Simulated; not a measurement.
Po58+, 26 electrons, occupied as [Ar] 3d8 (the NIST ground configuration). Method: scalar-relativistic Kohn-Sham, PBE, spin-unpolarised, spherical densities, point nucleus; computed with a radial shooting solver on a logarithmic mesh with Libxc functionals.

Normalised radial functions P(r) = r R(r), r in bohr:

r	2p
0.001142	0.0352
0.001417	0.0501
0.001759	0.0712
0.002183	0.1011
0.002709	0.1434
0.003362	0.2027
0.004173	0.2856
0.005179	0.4002
0.006428	0.5568
0.007978	0.7671
0.009901	1.0434
0.01229	1.3957
0.01525	1.8275
0.01893	2.3290
0.02349	2.8689
0.02916	3.3870
0.03618	3.7929
0.04491	3.9780
0.05574	3.8480
0.06917	3.3690
0.08585	2.6095
0.1066	1.7390
0.1322	0.9636
0.1641	0.4255
0.2037	0.1421
0.2528	0.0336
0.3138	0.0052
0.3894	0.0005
0.4833	0.0000

2p: eigenvalue -17980.5 eV, 0 radial nodes, <r> = 0.0594 bohr, 90 % of the charge inside 0.0969 bohr.

Cost: the calculation behind this took 0.08 s (wall time) on one thread (processor not recorded).
